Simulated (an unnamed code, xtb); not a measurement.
**Isomers of C3H5BeF in order of energy**

4 gas-phase structures of C3H5BeF, found in a search over its isomers (lower ones may exist). Each was relaxed with GFN2-xTB; where two conformers were screened, the lower at r2SCAN-D4/def2-SVP//GFN2-xTB is listed:

A. `C/C=[CH]\[Be][F]`, a singlet
B. `[F][Be][CH]1CC1`, a singlet
C. `C/C=[CH]/[Be][F]`, a singlet
D. `C=[C](C)[Be][F]`, a singlet

Q: Make a reasoned guess at their ranking by r2SCAN-D4/def2-SVP//GFN2-xTB single-point energy.

A: Calculated order at r2SCAN-D4/def2-SVP//GFN2-xTB: A (0.0), C (0.9), D (13.3), B (29.4) kJ/mol. Less than 1 kcal/mol parts A and C, so the order within that pair means little.

Energies above the lowest of each column, in kJ/mol; the last columns are at r2SCAN-D4/def2-SVP geometries:

```
structure  GFN2-xTB  HF/STO-3G  r2SCAN-D4/def2-SVP//GFN2-xTB  r2SCAN-D4/def2-SVP  CCSD(T)/def2-SVP + ΔMP2/def2-TZVPP
        A       1.4        0.7                           0.0                 0.0                                 0.6
        C       5.7        0.2                           0.9                 1.4                                 0.0
        D      12.7        8.5                          13.3                12.6                                 9.5
        B       0.0        0.0                          29.4                29.3                                39.4
```

CCSD(T)/def2-SVP + ΔMP2/def2-TZVPP puts C lowest, with A within 1 kcal/mol; GFN2-xTB picks B. CCSD(T)/def2-SVP + ΔMP2/def2-TZVPP orders those it was run on as C (0.0), A (0.6), D (9.5), B (39.4) kJ/mol. Less than 1 kcal/mol parts C and A, so the order within that pair means little. Some further structures that were screened fall inside this span and aren't listed. ΔMP2 is the change of the MP2 energy from the smaller to the larger basis.

Over these structures GFN2-xTB departs from r2SCAN-D4/def2-SVP//GFN2-xTB by 11.7 kJ/mol on average once a common shift is removed. The r2SCAN-D4/def2-SVP//GFN2-xTB energy: about 1.5 s on a shared host (unnamed code, xtb 6.7.1).

Hardware used for the timed runs behind this: 2 threads of Arm Neoverse V1. The machines were shared, and the unnamed code was a development build.
